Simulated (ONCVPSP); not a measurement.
How hard is this O ONCV potential?

```
Element                 : oxygen (O)
Generator               : ONCVPSP 4.0.1
Type                    : optimised norm-conserving Vanderbilt (ONCV)
Functional              : PBE
Relativity              : scalar-relativistic
Frozen core             : [He]
Valence charge          : 6
Reference configuration : 2s2 2p4
Partial waves           : 2s: rc 0.95 bohr, ncon 5, nbas 9, qcut 6 1/bohr, local; 2p: rc 1.55 bohr, ncon 4, nbas 9, qcut 9.4 1/bohr, 1 projector; d scattering state at 0.15 Ha: rc 1.55 bohr, ncon 4, nbas 8, qcut 5.7 1/bohr, 1 projector
Local potential         : the s channel
Core correction         : none
```

Question: For each optimised wave give the share of its norm inside rc, the residual kinetic energy above qcut (Ha) and the cutoffs (Ha) for errors of 10, 1, 0.1 and 0.01 mHa per electron.

Answer:

```
         wave  norm inside rc  residual KE  10 mHa  1 mHa  0.1 mHa  0.01 mHa
           2s           0.412      1.9e-02    23.4  196.3    245.9     274.0
           2p           0.727      3.1e-07    22.3   29.0     34.4      38.5
d projector 1           0.001      7.9e-07     0.4    1.1      4.5      10.1
```

The occupied waves need 196 Ha and 246 Ha for 1 and 0.1 mHa. Rows with under 1 % of the norm inside rc give no meaningful cutoff. Its largest configuration-test error is +884 meV.

Run time: the ONCVPSP run behind this took 2.1 s of wall time on one thread (processor not recorded).
